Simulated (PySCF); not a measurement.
Calculation: B3LYP-D3(BJ)/def2-TZVP // PBE0-D4/def2-TZVP run with PySCF. Isolated molecules, 0 K electronic values unless said otherwise. One relaxed conformer stands for a flexible species; it need not be the lowest. B3LYP has the VWN-RPA correlation part, as in Gaussian. Excitations are Tamm–Dancoff values on a coarser integration grid. The basis has no diffuse functions, so Rydberg states are missing or too high.

Reference species (SMILES): `[CH3][In]([CH3])[CH3]` (neutral, multiplicity 1).

| Property | Result |
|---|---|
| S1 excitation (TDA) | 4.56 eV |
| HOMO | -6.78 eV |
| S1 oscillator strength | 0.000 |

Changed species: `[CH3][In]([SH])[SH]` (S–In–S–H torsion 180°, S–In–S–H torsion 0°) (2 of 3 CH3 replaced by SH; the reference has 0 of 3 CH3 replaced by SH).

Task: Predict the effect on the S1 excitation (TDA), HOMO and S1 oscillator strength.

Result: the S1 excitation (TDA) goes up by 0.15 eV, to 4.71 eV; the HOMO falls by 0.19 eV, to -6.97 eV; the S1 oscillator strength hardly moves.
